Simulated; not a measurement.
Reaction (formal exchange of groups at the Si–B bond): `CB[SiH2][SiH2]Cl` + CH₄ → `C[SiH2][SiH2]Cl` + `BC`

Gas-phase electronic energies from the program, PBE0-D4/def2-TZVP geometries. CBS: MP2 limit from def2 TZ/QZ plus the TZ coupled-cluster correction, frozen cores. This one scheme is used for every species. Functionals use def2-TZVPP. B3LYP here is the variant with VWN-RPA as its local correlation; programs differ in this. Each species was taken in one conformer, which may not be the lowest.

```
             level  ΔE (kJ/mol)
          B3LYP-D4          4.6
               PBE         11.6
              PBE0          6.2
             B3LYP          0.0
    MP2/def2-TZVPP         -2.3
   CCSD/def2-TZVPP         -0.5
CCSD(T)/def2-TZVPP          2.2
     HF/def2-QZVPP        -14.7
```

(1) What does CCSD(T)/CBS give? (Best estimate.)

Largest T1 diagnostic among the species: 0.012.

## Answers

(1) The program gave: +1.7 kJ/mol. The listed levels differ from it by 2.9, 9.9, 4.5, -1.7, -4.0, -2.2, 0.5, -16.4 kJ/mol.

From PBE to PBE0 (25 % exact exchange), in def2-TZVPP and without D4, ΔE moves by −5.4 kJ/mol. In def2-TZVPP, CCSD(T) changes the Hartree–Fock value by +15.9 kJ/mol (the triples alone add +2.7 kJ/mol) and MP2 changes it by +11.4 kJ/mol. The D4 term adds +4.6 kJ/mol with B3LYP and +2.9 kJ/mol with PBE0; it sums over pairs of atoms, weighted by their polarisabilities, and B3LYP, whose exchange is more repulsive, gets the larger term.

CCSD(T)/CBS has its own doubt, a few kJ/mol and more with outer-core shells, so smaller differences from it don't rank the levels.

Wall times of runs on species here (5 to 13 atoms): PBE0-D4/def2-TZVPP single point (4 runs), 0.25 to 8.5 s each on 2 to 4 threads; CCSD(T)/def2-QZVPP single point (3 runs), 4.8 to 33 s each on 2 threads, plus one NVIDIA H100 GPU for 2 of the runs; MP2/def2-QZVPP single point, 32 s on 4 threads; PBE0-D4/def2-TZVP relaxation (4 runs), 0.85 to 80 s each on 2 to 4 threads. The processor was Arm Neoverse V1 (where recorded). Some hosts and some GPUs were shared, so the times are rough. The program was a development build.
